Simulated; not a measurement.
La3+, 54 electrons, occupied as [Kr] 4d10 5s1 5p6 6s1 (not the ground configuration). Calculated with a radial shooting solver on a logarithmic mesh with Libxc functionals: scalar-relativistic Kohn-Sham, PBE, spin-polarised, spherical densities, point nucleus; open shells are filled with parallel spins first (spin-orbit coupling, left out, can overturn this in heavy ions).

Normalised radial functions P(r) = r R(r), r in bohr:

```
   r/bohr * 4d up, o 5p down (the largest magnitude, 1.25, reaches the edge; | marks zero, & curves that meet)
   0.0029                             &
 0.003898                             &
 0.005241                             &
 0.007047                             &
 0.009474                             *o
  0.01284                             *o
  0.01726                             * o
  0.02321                             |* o
   0.0312                             |*  o
  0.04195                             | * o
   0.0564                             |   *o
  0.07644                             |   o  *
   0.1028                             |o         *
   0.1382                          o  |              *
   0.1858                      o      |              *
   0.2498                       o     |        *
   0.3358                          *  |o
   0.4551           *                 |        o
   0.6119  *                          |        o
   0.8227    *                        o
    1.106             *  o            |
    1.487          o           *      |
    2.015             o             * |
     2.71                     o       *
    3.643                           o *
    4.898                             &
    6.585                             &
    8.853                             &
```

4d up: eigenvalue -134.12 eV, 1 radial node at r = 0.316 bohr, <r> = 0.766 bohr, 90 % of the charge inside 1.15 bohr. 5p down: eigenvalue -48.692 eV, 3 radial nodes at r = 0.109, 0.325, 0.825 bohr, <r> = 1.72 bohr, 90 % of the charge inside 2.47 bohr.

The calculation behind this took 0.34 s of wall time on one thread (processor not recorded).
